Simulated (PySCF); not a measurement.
Cu(acnac)(SMe2), C7H14CuNOS (singlet state).
Cartesian coordinates in Å at the PBE0-D3(BJ)/def2-SVP level; atoms count from 1:
```xyz
25
C7H14CuNOS angstrom
Cu    -1.455   -0.467    0.065
O      0.617   -0.485    0.008
C      1.255    0.607   -0.004
C      2.761    0.485   -0.044
C      0.698    1.898    0.021
C     -0.672    2.255    0.061
C     -0.995    3.730    0.060
N     -1.681    1.409    0.088
H      3.277    1.453   -0.081
H      3.102   -0.070    0.844
H      3.051   -0.114   -0.922
H      1.404    2.729    0.005
H     -0.096    4.356    0.128
H     -1.656    3.978    0.905
H     -1.531    3.998   -0.866
H     -2.576    1.890    0.112
S     -1.745   -2.689    0.022
C     -0.569   -3.121    1.331
C     -0.703   -3.027   -1.421
H      0.332   -2.502    1.218
H     -0.335   -4.194    1.284
H     -1.057   -2.898    2.290
H      0.211   -2.419   -1.350
H     -0.471   -4.101   -1.472
H     -1.277   -2.736   -2.311
```

The calculation used PBE0-D3(BJ)/def2-SVP geometry optimisation, gas phase (PySCF 2.14.0).

Q: Which atoms are bound to Cu1, and at what distances?

A: 3 atoms: N8 1.890 Å, O2 2.073 Å, S17 2.241 Å. The nearest atom not counted as bound is H16, at 2.61 Å.

Q: List the angles at Cu1.

A: 
```tsv
angle	degrees	distance of the outer atoms (Å)
N8–Cu1–S17	165.7	4.10
O2–Cu1–N8	97.4	2.98
O2–Cu1–S17	96.9	3.23
```

Q: What is the shape at Cu1?

A: T-shaped: angles 165.7°, 97.4° and 96.9°.

Q: What are the other bond lengths?

A: O2–C3 1.265 Å; C3–C4 1.511 Å; C3–C5 1.406 Å; C5–C6 1.416 Å; C6–C7 1.511 Å; C6–N8 1.317 Å; S17–C18, S17–C19 1.812 Å. (A selection.)

Q: Give some angles away from the centre.

A: Cu1–O2–C3 119.8°, O2–C3–C4 115.7°, O2–C3–C5 126.3°, C4–C3–C5 118.0°, C3–C5–C6 128.0°, C5–C6–C7 116.9°, C5–C6–N8 125.5°, C7–C6–N8 117.6°, Cu1–N8–C6 123.1°, Cu1–S17–C18 98.0°.

Q: What are the rotational constants (commonest isotopes, rigid rotor)?

A: A = 1218, B = 511.6, C = 398.2 MHz: an asymmetric top.

Point group: near Cs, missed by 0.27 Å at most; the miss may be what the optimiser left on a soft mode. Charge 0, singlet. No frequency check.

Hardware: 2 threads of an AMD EPYC 9R45, shared host with 96 logical CPUs at a one-minute load of 13. Cost: 2.3 min wall, 5.8 min CPU, 1.6 GiB resident at most. That covers the optimisation of the geometry.
